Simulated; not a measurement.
Problem. Ionisation of the seaborgium ion Sg2+, [Rn] 5f14 6d3 7s1, to [Rn] 5f14 6d3 as the strength of local exchange is varied. Method: Dirac Kohn-Sham, Slater X-alpha exchange (alpha = 2/3 is LDA exchange), no correlation, spin-unpolarised, spherical densities, finite nucleus; open shells are shared between the two j in proportion to 2j + 1; Fermi nuclear charge, rms radius 5.97 fm (estimated from 0.836 A^(1/3) + 0.57 fm); computed with a radial shooting solver on a logarithmic mesh with Libxc functionals.

alpha  E(Sg2+) (hartree)  exchange (hartree)  IE (eV)  -e of the level emptied (eV)  <r> of it (bohr)
0.667        -40713.8872           -597.2816   24.916                20.912 (7s1/2)             2.684
0.673        -40719.2604           -602.7373   24.973                20.968 (7s1/2)             2.682
0.759        -40796.3577           -681.0977   25.802                21.779 (7s1/2)             2.644
0.839        -40868.2123           -754.2629   26.585                22.547 (7s1/2)             2.610
0.906        -40928.4914           -815.7402   27.249                23.201 (7s1/2)             2.582
x            -41008.7060           -897.6880   28.143                24.083 (7s1/2)             2.545

Which alpha was used in the last row?

Solution. alpha = 0.995. NIST Atomic Spectra Database: 25.8 +/- 0.5 eV (semi-empirical). The Delta-SCF value meets it near alpha = 0.76. Spin polarisation and multiplet splitting are left out, so open shells lie too high by an amount that depends on their filling. Sharing an open shell by 2j + 1 raises it above the true ground level by a part of the spin-orbit splitting, which enters the differences from NIST.

Beside tabulated values, note that spin-unpolarised runs miss the spin-polarisation part of the exchange energy of open shells.

Cost: 12 timed runs behind this took 0.18 to 0.19 s of wall time each (median 0.19 s), on one thread (processor not recorded).
